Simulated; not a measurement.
Neutral vanadium, 23 electrons, occupied as [Ar] 3d3 4s2. All-electron calculation, scalar-relativistic Kohn-Sham, HCTH/407, spin-polarised, spherical densities, finite nucleus; open shells are filled with parallel spins first; Fermi nuclear charge, rms radius 3.6002 fm. Program: a radial shooting solver on a logarithmic mesh with Libxc functionals.

Radial electron density D(r) = 4 pi r^2 rho(r):

| r (bohr) | D(r) (e/bohr) | spin D(r) |
|---|---|---|
| 0.007456 | 4.285 | 0.000131 |
| 0.008543 | 5.331 | 0.000161 |
| 0.009787 | 6.583 | 0.000196 |
| 0.01121 | 8.063 | 0.000236 |
| 0.01285 | 9.783 | 0.000279 |
| 0.01484 | 11.86 | 0.000325 |
| 0.017 | 14.05 | 0.000365 |
| 0.01947 | 16.42 | 0.000394 |
| 0.02231 | 18.87 | 0.000400 |
| 0.02556 | 21.29 | 0.000369 |
| 0.02929 | 23.54 | 0.000278 |
| 0.03355 | 25.42 | 0.000100 |
| 0.03844 | 26.77 | -0.000198 |
| 0.04404 | 27.41 | -0.000650 |
| 0.05086 | 27.23 | -0.00133 |
| 0.05827 | 26.28 | -0.00216 |
| 0.06676 | 24.76 | -0.00313 |
| 0.07648 | 23.02 | -0.00409 |
| 0.08763 | 21.53 | -0.00470 |
| 0.1004 | 20.79 | -0.00435 |
| 0.115 | 21.15 | -0.00198 |
| 0.1318 | 22.69 | 0.00413 |
| 0.151 | 25.11 | 0.0166 |
| 0.1744 | 27.82 | 0.0410 |
| 0.1998 | 29.54 | 0.0803 |
| 0.2289 | 29.58 | 0.143 |
| 0.2622 | 27.48 | 0.236 |
| 0.3004 | 23.47 | 0.369 |
| 0.3442 | 18.45 | 0.548 |
| 0.3943 | 13.70 | 0.778 |
| 0.4517 | 10.40 | 1.05 |
| 0.5175 | 9.120 | 1.35 |
| 0.5977 | 9.648 | 1.66 |
| 0.6848 | 10.92 | 1.90 |
| 0.7845 | 11.80 | 2.06 |
| 0.8988 | 11.57 | 2.09 |
| 1.03 | 10.13 | 2.00 |
| 1.18 | 7.949 | 1.82 |
| 1.352 | 5.657 | 1.56 |
| 1.549 | 3.752 | 1.28 |
| 1.774 | 2.445 | 1.00 |
| 2.049 | 1.649 | 0.734 |
| 2.347 | 1.260 | 0.513 |
| 2.689 | 1.036 | 0.326 |
| 3.081 | 0.8545 | 0.177 |
| 3.53 | 0.6643 | 0.0715 |
| 4.044 | 0.4702 | 0.0104 |
| 4.634 | 0.3024 | -0.0132 |
| 5.309 | 0.1782 | -0.0153 |
| 6.082 | 0.09497 | -0.0105 |
| 7.024 | 0.04051 | -0.00569 |
| 8.047 | 0.01401 | -0.00297 |
| 9.22 | 0.003830 | -0.00130 |
| 10.56 | 0.0008519 | -0.000414 |
| 12.1 | 0.0001525 | -0.0000932 |

D(r) has 3 maxima, at r = 0.0458, 0.215, 0.817 bohr, and minima at 0.103, 0.530 bohr, inside which lie 2.12, 10.49 electrons.

Cost: the run behind this took 0.22 s (wall time) on one thread (processor not recorded).
